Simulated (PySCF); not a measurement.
Match each property card to its molecule.

Structures:
1. `[H]/N=C(\C=C)CC(F)(F)F` (C5H6F3N)
2. `CC#P` (C2H3P)
3. `[SiH3]O[SiH2]P` (H7OPSi2)
4. `[H][Au]<-[PH](C)C` (C2H8AuP)
5. `CN(C)[SiH2][SiH2]Br` (C2H10BrNSi2)
6. `FC1=C2NC=CC2=CC=C1` (C8H6FN)

Card P (geometry PBE0-D3(BJ)/def2-SVP):
- Rotational constants A, B, C: 157.874, 5.017, 5.017 GHz
- Static isotropic polarisability (CAM-B3LYP/def2-SVPD): 48.8 au
- HOMO energy (CAM-B3LYP/def2-SVPD): -8.68 eV
- Lowest singlet excitation (TDDFT CAM-B3LYP/def2-SVPD): 4.30 eV (288 nm, f = 0.000)
- Dipole moment (CAM-B3LYP/def2-SVPD): 1.49 D
- Point group: C3v

Card Q (geometry PBE0-D3(BJ)/def2-SVP):
- Rotational constants A, B, C: 4.614, 0.496, 0.462 GHz
- Static isotropic polarisability (CAM-B3LYP/def2-SVPD): 112.7 au
- Lowest triplet excitation (Tamm–Dancoff) (TDA CAM-B3LYP/def2-SVPD): 4.84 eV
- HOMO energy (CAM-B3LYP/def2-SVPD): -7.90 eV
- Isotropic shieldings of nuclei other than C and H, by class (GIAO PBE/pcSseg-1): 245 (1 N), 367 (1 Si), 374 (1 Si), 2871 (1 Br) ppm
- 13C chemical shifts (computed TMS as zero) by class (GIAO PBE/pcSseg-1): 43.4 (2 C) ppm
- Dipole moment (CAM-B3LYP/def2-SVPD): 2.83 D

Card R (geometry PBE0-D3(BJ)/def2-SVP):
* Rotational constants A, B, C: 6.097, 1.259, 1.103 GHz
* Static isotropic polarisability (CAM-B3LYP/def2-SVPD): 87.2 au
* Lowest triplet excitation (Tamm–Dancoff) (TDA CAM-B3LYP/def2-SVPD): 4.75 eV
* HOMO energy (CAM-B3LYP/def2-SVPD): -7.86 eV
* Strongest line among the 10 lowest singlet transitions (TDDFT CAM-B3LYP/def2-SVPD): S8 at 6.50 eV (191 nm, f = 0.094)

Card S (geometry PBE0-D3(BJ)/def2-SVP):
- Rotational constants A, B, C: 2.184, 1.502, 0.890 GHz
- Static isotropic polarisability (CAM-B3LYP/def2-SVPD): 98.4 au
- HOMO energy (CAM-B3LYP/def2-SVPD): -7.30 eV
- Strongest line among the 6 lowest singlet transitions (TDDFT CAM-B3LYP/def2-SVPD): S4 at 6.40 eV (194 nm, f = 0.686)
- Lowest singlet excitation (TDDFT CAM-B3LYP/def2-SVPD): 5.05 eV (245 nm, f = 0.042)
- Dipole moment (CAM-B3LYP/def2-SVPD): 1.63 D

Card T (geometry PBE0-D3(BJ)/def2-SVP):
- Rotational constants A, B, C: 2.842, 1.089, 0.949 GHz
- Static isotropic polarisability (B3LYP/def2-SVPD): 71.3 au
- Point group: C1
- Lowest singlet excitation (TDDFT B3LYP/def2-SVPD): 4.52 eV (275 nm, f = 0.003)
- Vertical ionisation energy (ΔSCF B3LYP/def2-SVPD): 10.00 eV
- Isotropic shieldings of nuclei other than C and H, by class (GIAO KT3/pcSseg-1): -59 (1 N), 243 (3 F) ppm

Card U (geometry PBE0-D3(BJ)/def2-SVP):
* Rotational constants A, B, C: 6.001, 1.620, 1.340 GHz
* Static isotropic polarisability (CAM-B3LYP/def2-SVPD): 84.3 au
* Point group: C1
* Isotropic shieldings of nuclei other than C and H, by class (GIAO KT3/pcSseg-2): 301 (1 O), 371 (1 Si), 400 (1 Si), 579 (1 P) ppm
* Core binding energies (ΔSCF SCAN, pcX-2 on the ionised atom, pcseg-1 elsewhere, spin-free X2C, 2p3/2 from a spin–orbit splitting computed afterwards within the 2p shell): Si2p3/2 107.5, Si2p3/2 107.6, P2p3/2 136.4, O1s 537.9, Si1s 1847.4, Si1s 1847.5, P1s 2149.9 eV

Species are written as SMILES; each is one conformer at its optimised geometry, gas phase (atoms past krypton carry core potentials, spin–orbit coupling is left out). Electronic properties by PySCF. NMR classes are plain means over equivalent atoms (diastereotopic ones count apart unless rotation or inversion swaps them), as if these changed places fast.

**Question.** Which card belongs to which structure?

**Answer.** P = 2, Q = 5, R = 4, S = 6, T = 1, U = 3. What ties each card to its structure:
- 1 (card T), C5H6F3N, monoisotopic mass 137.0 u, 9 heavy atoms: an asymmetric top with C = 0.949 GHz; polarisability 71.3 au for 70 electrons.
- 2 (card P), C2H3P, monoisotopic mass 58.0 u, 3 heavy atoms: point group C3v; a prolate symmetric top with C = 5.017 GHz, the highest such constant on the cards; polarisability 48.8 au for 30 electrons; dipole 1.49 D.
- 3 (card U), H7OPSi2, monoisotopic mass 110.0 u, 4 heavy atoms: core lines of O, P and Si; an asymmetric top with C = 1.340 GHz; polarisability 84.3 au for 58 electrons.
- 4 (card R), C2H8AuP, monoisotopic mass 260.0 u, 4 heavy atoms: an asymmetric top with C = 1.103 GHz; polarisability 87.2 au for 114 electrons.
- 5 (card Q), C2H10BrNSi2, monoisotopic mass 183.0 u, 6 heavy atoms: 2 C in 1 class; an asymmetric top with C = 0.462 GHz, the lowest such constant on the cards; polarisability 112.7 au for 92 electrons; dipole 2.83 D.
- 6 (card S), C8H6FN, monoisotopic mass 135.0 u, 10 heavy atoms: an asymmetric top with C = 0.890 GHz; polarisability 98.4 au for 70 electrons; dipole 1.63 D.

Timing: 16 timed runs behind this (inputs of 6 to 16 atoms) took 2.5 s to 4.7 min of wall time each (median 64 s), on one thread of Arm Neoverse V2 (where recorded). For example: KT3/pcSseg-2 NMR shielding (11 atoms), 33 s; KT3/pcSseg-1 NMR shielding (15 atoms), 36 s; PBE/pcSseg-1 NMR shielding (16 atoms), 53 s; TDDFT CAM-B3LYP/def2-SVPD (5 runs, 6 to 16 atoms), 2.8 s to 3.1 min each; PBE0-D3(BJ)/def2-SVP geometry optimisation (6 runs, 6 to 16 atoms), 2.5 s to 3.5 min each; TDDFT B3LYP/def2-SVPD (15 atoms), 4.7 min. The times give a sense of scale, and aren't a controlled comparison. Some hosts were shared with other jobs.
